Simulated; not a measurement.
Reactions of `[SiH3][SiH2][BH][GeH3]`.

Gas-phase electronic energies from the program, PBE0-D4/def2-TZVP geometries. CBS: MP2 limit from def2 TZ/QZ plus the TZ coupled-cluster correction, frozen cores. This one scheme is used for every species. Functionals use def2-TZVPP. B3LYP here is the variant with VWN-RPA as its local correlation; programs differ in this. For Ga, Ge outer-core shells are correlated without core-valence functions, which leaves a few kJ/mol of doubt a bond. Scalar relativity is left out up to krypton. Each species was taken in one conformer, which may not be the lowest. Close contacts that the SMILES don't draw, and that count in the energies: S···B 2.18 Å in `[SiH3][SiH2]BC=S`.

| reaction | PBE0-D4 (kcal/mol) | r2SCAN-D4 (kcal/mol) | B3LYP-D4 (kcal/mol) | CCSD/CBS(def2) (kcal/mol) |
| --- | --- | --- | --- | --- |
| `[SiH3][SiH2][BH][GeH3]` + `O[CH2][GaH2]` → `O[BH][GeH3]` + `[SiH3][SiH2][CH2][GaH2]` | -63.5 | -64.7 | -64.3 | -65.5 |
| `[SiH3][SiH2][BH][GeH3]` + `O=C[SiH](O)S` → `O=C[BH][GeH3]` + `O[SiH](S)[SiH2][SiH3]` | -4.6 | -4.8 | -4.1 | -2.5 |
| `[SiH3][SiH2][BH][GeH3]` + `C=CN[SiH2]Cl` → `C=C[N]([GeH3])[SiH2]Cl` + `B[SiH2][SiH3]` | 1.2 | 0.7 | -0.9 | -1.6 |
| `[SiH3][SiH2][BH][GeH3]` + `C=O` → `O=C[BH][GeH3]` + `[SiH3][SiH3]` | -0.7 | -3.0 | -1.9 | -0.3 |
| `[SiH3][SiH2][BH][GeH3]` + `NC(O)(F)C=S` → `N[C](O)(F)[GeH3]` + `[SiH3][SiH2]BC=S` | -5.8 | -6.8 | -5.4 | -2.2 |
| `[SiH3][SiH2][BH][GeH3]` + `[OH][AlH2]` → `[AlH2][O]B[SiH2][SiH3]` + GeH₄ | -32.6 | -33.4 | -35.2 | -32.8 |
| `[SiH3][SiH2][BH][GeH3]` → `B[SiH2][SiH3]` + `[GeH2]` | 44.0 | 45.3 | 37.4 | 40.1 |
| `[SiH3][SiH2][BH][GeH3]` + CH₄ → `C[BH][GeH3]` + `[SiH3][SiH3]` | 0.3 | 0.2 | -0.6 | -1.4 |
| `[SiH3][SiH2][BH][GeH3]` + `C=C([SiH3])SC` → `C=C([SiH3])[SiH2][SiH3]` + `CS[BH][GeH3]` | -34.8 | -34.9 | -35.6 | -36.2 |
| `[SiH3][SiH2][BH][GeH3]` + `C=C(N)O` → `C=C(N)[O][GeH3]` + `B[SiH2][SiH3]` | -1.5 | -2.8 | -4.9 | -4.3 |

Q: Give the CCSD(T)/CBS values in the same order. (Best estimate.)

A: The calculation gave: -65.7, -3.2, -1.8, -0.9, -4.0, -32.3, 41.8, -0.6, -36.3, -4.1 kcal/mol.

Largest T1 diagnostic: 0.020, for `[SiH3][SiH2]BC=S`.

Wall times of runs on species here (3 to 15 atoms): PBE0-D4/def2-TZVPP single point (26 runs), 0.25 to 9 s each on 2 to 4 threads, plus one NVIDIA H100 GPU for 2 of the runs; CCSD(T)/def2-TZVPP single point (26 runs), 0.55 s to 7.5 min each on 2 to 4 threads, plus one NVIDIA H100 GPU for 2 of the runs. They ran on various AMD EPYC, Arm Neoverse and Intel Xeon processors (where recorded). Some hosts and some GPUs were shared with other jobs. The program was a development build.
